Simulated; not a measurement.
The Ga1–H2 bond of GaH5O (SMILES O.[GaH3]) is stretched (multiplicity 1, the rest rigid).
Geometry at rest (charge 0, multiplicity 1):
```tsv
atom	x (Å)	y (Å)	z (Å)
Ga	-0.4504	0.2318	-0.0715
H	-0.6544	0.7089	1.4149
H	0.1412	1.2627	-1.1159
H	-1.2240	-1.0251	-0.6195
O	1.4673	-0.8353	0.3011
H	2.1412	-0.2330	0.6400
H	1.8183	-1.2161	-0.5134
```

Cores are frozen in the correlated methods. Filled d and f shells under p-block atoms count as core.

Programs: an electronic-structure code (Gaussian basis) for Hartree–Fock, density functionals and correlated methods. Each number belongs to the level named beside it.

FIC-MRCISD+Q on CASSCF(2,2)/cc-pVTZ, total energies (hartree):

```json
[
 {"R (Å)": "1.574", "CASSCF": "-2001.090711", "MRCISD": "-2001.433574", "weight c² of the reference": "0.91070"},
 {"R (Å)": "2.755", "CASSCF": "-2001.010882", "MRCISD": "-2001.344620", "weight c² of the reference": "0.91180"},
 {"R (Å)": "5.038", "CASSCF": "-2000.969352", "MRCISD": "-2001.298915", "weight c² of the reference": "0.91312"}
]
```

### Question
Add the Davidson correction (E_MRCISD − E_CASSCF)(1 − c²)/c² and give the energies above the first point at the three levels.

### Answer

Corrections (hartree): -0.033621, -0.032283, -0.031356. Above the first point (kcal/mol):
- R = 2.755 Å: CASSCF 50.1, MRCISD 55.8, with the correction 56.7
- R = 5.038 Å: CASSCF 76.2, MRCISD 84.5, with the correction 85.9

The program is a code for electronic structure.
